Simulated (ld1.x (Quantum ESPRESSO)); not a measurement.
**How hard is this erbium TM potential?**

Er, norm-conserving Troullier–Martins (Kleinman–Bylander form), made with ld1.x (Quantum ESPRESSO) 7.5 (PBE, scalar-relativistic). Core [Kr] 4d10 4f11, reference 5s2 5p6 5d1 6s1 6p1. Waves: 5p (bound): rc 1.50 bohr; 5d (bound): rc 3.30 bohr; 5s (bound): rc 1.25 bohr. Local part: the s channel. Core correction: a·sin(br)/r model core inside 1.30 bohr.

Occupied shells without a wave of their own: 6p, 6s. They enter only through the test configuration that unscreens the potential, and ld1.x also counts them in the model core charge.

The pseudo-atom Hamiltonian at the reference potential is diagonalised in spherical Bessel functions j_l(qr) that vanish at 20 bohr, with q² up to the cutoff. All-electron valence levels (Ry): 5p -2.2895, 6p -0.1434, 5d -0.2320, 5s -4.2205, 6s -0.3831.

Question: How do the lowest levels (Ry) of each channel move with the cutoff, and are there ghosts?

Answer:

```tsv
cutoff (Ry)	p #1	p #2	p #3	d #1	s #1	s #2	s #3	f #1	Σ f·Δε (mRy)
8	-2.0684	-0.1258	0.0267	-0.1696	-3.3098	-0.2913	-0.0133	0.0783	3324.7
18	-2.1949	-0.1372	0.0235	-0.2319	-3.9482	-0.3512	-0.0228	0.0783	1154.7
40	-2.2845	-0.1434	0.0219	-0.2320	-4.1774	-0.3827	-0.0276	0.0783	121.0
60	-2.2871	-0.1437	0.0218	-0.2320	-4.2018	-0.3846	-0.0279	0.0783	54.7
110	-2.2895	-0.1439	0.0218	-0.2320	-4.2190	-0.3866	-0.0282	0.0783	3.7
180	-2.2896	-0.1439	0.0218	-0.2320	-4.2205	-0.3868	-0.0282	0.0783	0.1
400	-2.2896	-0.1439	0.0218	-0.2320	-4.2206	-0.3868	-0.0282	0.0783	0.0
```

Result: no extra level below or beside the all-electron valence levels (p, d, s, f tested); 10 mRy is reached at 80 Ry and 1 mRy at 140 Ry.

ld1.x takes every shell without a wave as core, so the model core holds the 6p, 6s electrons as well and exchange and correlation see them twice. This cancels in the reference configuration, but the file is broken for other ones, and its errors say nothing about a proper core correction. Its largest configuration-test error is -633 meV.

Run time: the run behind this needed 2.5 s of wall time on one thread (processor not recorded).
